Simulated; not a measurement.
`C=NB[SeH]` + `C=CCl` → `C=C(Cl)[SeH]` + `BN=C` at 298.15 K and 1 bar (formal exchange of groups at the Se–B bond).

Isolated molecules relaxed with PBE0-D4/def2-TZVP; ΔE leaves out vibrations. CBS: MP2 limit from def2 TZ/QZ plus the TZ coupled-cluster correction, frozen cores. This one scheme is used for every species. For Se outer-core shells are correlated without core-valence functions, which leaves a few kJ/mol of doubt a bond. Scalar relativity is left out up to krypton. One conformer a species, not always the lowest.

```json
{"species": "`C=NB[SeH]`", "CCSD(T)/CBS energy (Eh)": "-2520.67685", "H − E (kJ/mol)": "153.5", "S (J/(mol·K))": "320.6"}
{"species": "`C=CCl`", "CCSD(T)/CBS energy (Eh)": "-537.65823", "H − E (kJ/mol)": "124.1", "S (J/(mol·K))": "263.4"}
{"species": "`C=C(Cl)[SeH]`", "CCSD(T)/CBS energy (Eh)": "-2938.35629", "H − E (kJ/mol)": "123.5", "S (J/(mol·K))": "316.8"}
{"species": "`BN=C`", "CCSD(T)/CBS energy (Eh)": "-119.93970", "H − E (kJ/mol)": "148.0", "S (J/(mol·K))": "253.7"}
```

H − E and S are ideal-gas, rigid-rotor, harmonic terms from PBE0-D4/def2-TZVP, for one conformer and one mirror image of each species. 1 Eh = 2625.50 kJ/mol, R = 8.31446 J/(mol·K).

**Question.** By hand: ΔE, ΔH, ΔS and ΔG.

**Answer.** ΔE = (-2938.35629) + (-119.93970) − (-2520.67685) − (-537.65823) = 0.03909 Eh = 102.6 kJ/mol. Δ(H − E) = 123.5 + 148.0 − 153.5 − 124.1 = -6.1, so ΔH = 96.5 kJ/mol. ΔS = 316.8 + 253.7 − 320.6 − 263.4 = -13.5 J/(mol·K). ΔG = 96.5 − 298.15 × (-13.5)/1000 = 100.5 kJ/mol.

**Question.** By hand: the equilibrium constant, and the temperature at which ΔG would vanish if ΔH and ΔS stayed fixed.

**Answer.** log₁₀ K = −ΔG/(RT ln 10) = -17.6. ΔH and −TΔS have one sign here, so there is no such temperature.

The number of gas molecules stays the same, so ΔS is small and ΔH decides. A doubt of 5 kJ/mol in ΔE shifts log₁₀ K by 0.9 here. Other conformers and mirror images would add mixing entropy, several J/(mol·K) or more a flexible species. These are equilibria of isolated gas molecules and say nothing of rates. Largest T1 diagnostic: 0.016 (customary marks: 0.02 for closed shells, 0.045 for open ones).

Wall times of runs on species here (6 to 8 atoms): PBE0-D4/def2-TZVP relaxation (4 runs), 4.2 to 45 s each; PBE0-D4/def2-TZVP vibrational analysis (4 runs), 15 s to 2.5 min each. They ran on 2 to 4 threads of Arm Neoverse V1 or Intel Xeon Platinum 8488C. The hosts were shared with other jobs. The program was a development build.
